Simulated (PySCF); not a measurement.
# A survey of 29Si NMR shifts

Computational details: coordinates at the GFN2-xTB level, GIAO PBE0/pcSseg-1 shieldings, in PySCF 2.14.0 with density-fitted response routines (non-relativistic Hamiltonian, fast rotation and ring inversion assumed for equivalent nuclei, a single conformation, gas phase).

Shieldings were converted by a linear fit to measured shifts: 29Si (scatter 8.9 ppm rms, 25.8 ppm with the 6 outliers that the fit left out vs TMS, solution or neat liquid). A few per cent of atoms miss by over 2 rms, more outside the fitted compound classes.

Q: Give the 29Si shifts of `O=C1CO[C@@H](CC[SiH3])[SiH2]1`, `C=Cc1nncc(C)c1[SiH3]`, `CN([SiH3])[SiH2]O`, `C[SiH2][SiH3]`, `CCC1=C([SiH3])C[P@H](=O)C1`.

A: 
```tsv
compound	environment	δ (ppm)
[O:1]=[C:2]1[CH2:3][O:4][C@@H:5]([CH2:6][CH2:7][SiH3:8])[SiH2:9]1	Si8: silicon bonded to C, 3 H	-64.3
[O:1]=[C:2]1[CH2:3][O:4][C@@H:5]([CH2:6][CH2:7][SiH3:8])[SiH2:9]1	Si9: silicon bonded to 2 C, 2 H, in a 5-membered ring	-73.8
C=Cc1nncc(C)c1[SiH3]	silicon bonded to C, 3 H	-80.5
[CH3:1][N:2]([SiH3:3])[SiH2:4][OH:5]	Si4: silicon bonded to N, O, 2 H	-28.2
[CH3:1][N:2]([SiH3:3])[SiH2:4][OH:5]	Si3: silicon bonded to N, 3 H	-51.9
[CH3:1][SiH2:2][SiH3:3]	Si2: silicon bonded to C, Si, 2 H	-73.3
[CH3:1][SiH2:2][SiH3:3]	Si3: silicon bonded to Si, 3 H	-104.1
CCC1=C([SiH3])C[P@H](=O)C1	silicon bonded to C, 3 H	-75.4
```

Q: Match the shifts -16.8, -45.8, -73.5 ppm to `C/C([SiH3])=C/F`, `C=C[SiH2]CF`, `F[Si@H](Cl)C1=C(Cl)CC1`.

A: -16.8: F[Si@H](Cl)C1=C(Cl)CC1 (silicon bonded to C, Cl, F, H); -45.8: C=C[SiH2]CF (silicon bonded to 2 C, 2 H); -73.5: C/C([SiH3])=C/F (silicon bonded to C, 3 H).

Time and hardware: 8 timed runs behind this (PBE0/pcSseg-1 NMR shielding; inputs of 11 to 22 atoms) needed 5.2 s to 1.9 min of wall time each (median 28 s), on one thread of various Arm Neoverse and Intel Xeon processors (where recorded). Some hosts were shared, so the times are rough.
